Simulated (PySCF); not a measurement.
## Telling isomers of C6H9ClO apart by NMR

[PySCF: GFN2-xTB structure; GIAO PBE0/pcSseg-1 shieldings; in vacuum; rapidly exchanging positions averaged; no relativistic terms; one computed conformer]

Shifts are taken against calculated references (same method and geometry level): TMS for $^{1}$H (31.72 ppm), $^{13}$C (186.93 ppm). Where no couplings were computed, multiplicities follow the n + 1 count of equivalent neighbours, and m marks all less simple cases (inequivalent or close neighbours, rings, F or P nearby). Shifts are as computed. Against solution values, carbons near 30 ppm lie about +3 ppm off and those near 130 ppm about +5 ppm; carbons on Cl a further +6 ppm. Of 1211 compounds with measured shifts, 218 miss one by over three times the rms of a fit or turn the order of signals round; such compounds aren't used in these exercises. Carbons bonded to Cl come out too deshielded. OH and NH positions are gas-phase values without hydrogen bonding to other molecules.

(1) Tabulate the signals of `C=C(/C=C\Cl)CCO`, `CC1(C)C[C@@H]1C(=O)Cl` and their relative energies.

(2) What is the quickest way to tell C=C(/C=C\Cl)CCO from CC1(C)C[C@@H]1C(=O)Cl?

## Answers

(1) 
| SMILES | carbon types | δC | δH | E rel. (kcal/mol) |
| --- | --- | --- | --- | --- |
| C=C(/C=C\Cl)CCO | 1×C 2×CH 3×CH2 | 149.7, 140.8, 129.3, 127.1, 64.5, 43.1 | 6.40 (d, 1H), 6.19 (br s, 1H), 6.01 (d, 1H), 5.59 (br s, 1H), 4.25 (t, 2H), 2.85 (t, 2H), -0.20 (br s, 1H) | 31.2 |
| CC1(C)C[C@@H]1C(=O)Cl | 2×C 1×CH 1×CH2 2×CH3 | 183.3, 39.4, 34.9, 31.0, 28.5, 19.6 | 2.00 (m, 1H), 1.37 (s, 3H), 1.31 (s, 3H), 1.26 (m, 1H), 1.08 (m, 1H) | 0.0 |

Energies are electronic energies at PBE0/pcSseg-1 on these geometries, without zero-point or thermal terms, each for the one conformer computed, which needn't be the lowest.

(2) Both give the same number of carbon signals, but DEPT or the intensities differ. The first has an alkene CH at 140.8 ppm, the second a three-membered-ring carbon (CH) at 39.4 ppm. Their most deshielded carbons lie at 149.7 and 183.3 ppm. In the proton spectra the most deshielded non-exchanging signals are 6.40 (d, 1H) and 2.00 (m, 1H).

Timing: of two timed runs behind this (PBE0/pcSseg-1 NMR shielding; inputs of 17 atoms), the shorter took 29 s of wall time and the longer 40 s, on one thread of Arm Neoverse V1 (where recorded). Some hosts were shared, so the times are rough.
